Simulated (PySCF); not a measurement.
Zero-point energy (kcal/mol) of eight silicon and germanium compounds: PBE-D3(BJ) beside B3LYP-D3(BJ), computed with PySCF for isolated molecules in the bases named; differences from unrounded values. The eight are the first of their class met in an unordered collection, after screening for sound electronic states; none was chosen by its value. Each level has its own optimised geometry.

```csv
molecule,basis,B3LYP-D3(BJ),PBE-D3(BJ),difference
"C₅H₁₀Si, SMILES C=C[SiH2]/C=C/C",def2-SVP,81.22,78.96,-2.26
"C2H4ClFSi, SMILES C=C[Si@H](F)Cl",def2-SVP,35.22,34.20,-1.01
"C2H7ClOSi, SMILES OCC[SiH2]Cl",def2-SVP,56.19,54.59,-1.59
"C₄H₅NSi, SMILES N#CC1=CC[SiH2]1",def2-SVP,46.78,45.38,-1.40
"CH₅FO₂Si₂, SMILES O=CO[SiH2][SiH2]F",def2-SVP,38.90,37.59,-1.31
"Ge(F)3(SiH3) (F₃GeH₃Si), SMILES [F][Ge]([F])([SiH3])[F]",def2-SVP,20.19,19.49,-0.70
"C3H11NSi2, SMILES C([SiH3])N(C=C)[SiH3]",def2-SVP,79.53,77.08,-2.45
"CH₁₀O₂Si₃, SMILES OC[Si@H](O)[SiH2][SiH3]",def2-SVP,67.09,64.97,-2.12
```

PBE-D3(BJ) lies below B3LYP-D3(BJ) in 8 and above it in 0 of the eight; the mean signed difference is -1.60 and the largest -2.45 kcal/mol.
